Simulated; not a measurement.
Program: an electronic-structure code. Geometries: PBE0-D4/def2-TZVP. ΔE: electronic, gas phase. CCSD(T)/CBS adds triple-zeta CCSD(T) − MP2 to the extrapolated MP2 energy (def2 sets, frozen cores). DFT in def2-TZVPP. B3LYP here is the variant with VWN-RPA as its local correlation; programs differ in this. For Ga outer-core shells are correlated without core-valence functions, which leaves a few kJ/mol of doubt a bond. Scalar relativity is left out up to krypton.

Reaction (formal exchange of groups at the Si–C bond): `[SiH3][CH]([SiH3])[GaH2]` + `BB` → `BB[SiH3]` + `[SiH3][CH2][GaH2]`

| level | ΔE (kJ/mol) | difference from CCSD(T)/CBS |
| --- | --- | --- |
| B3LYP-D4 | 15.1 | -6.3 |
| r2SCANh-D4 | 12.5 | -8.9 |
| r2SCAN0-D4 | 15.0 | -6.4 |
| PBE-QIDH | 18.1 | -3.3 |
| revPBE | -3.5 | -24.9 |
| r2SCAN | 9.2 | -12.2 |
| r2SCANh | 10.8 | -10.6 |
| CCSD/def2-SVP | 14.8 | -6.6 |
| CCSD/def2-TZVPP | 19.2 | -2.2 |
| SCS-MP2/def2-QZVPP | 27.8 | 6.4 |
| CCSD(T)/CBS | 21.4 | 0 |

Largest T1 diagnostic among the species: 0.015.

From BLYP to BHLYP (50 % exact exchange), in def2-TZVPP and without D4, ΔE moves by +14.0 kJ/mol. The D4 term adds +10.0 kJ/mol with B3LYP and +5.5 kJ/mol with PBE0; it sums over pairs of atoms, weighted by their polarisabilities, and B3LYP, whose exchange is more repulsive, gets the larger term.

CCSD(T)/CBS has its own doubt, a few kJ/mol and more with outer-core shells, so smaller differences from it don't rank the levels.

Wall times of runs on species here (6 to 13 atoms): PBE0-D4/def2-TZVPP single point (4 runs), 0.75 to 5.5 s each; r2SCAN0-D4/def2-TZVPP single point (4 runs), 1.4 to 8.5 s each; MP2/def2-QZVPP single point (4 runs), 3.2 to 39 s each; PBE0-D4/def2-TZVP vibrational analysis (4 runs), 17 s to 3.9 min each. They ran on 2 to 4 threads of various Arm Neoverse and Intel Xeon processors. The hosts were shared, and the program was a development build.
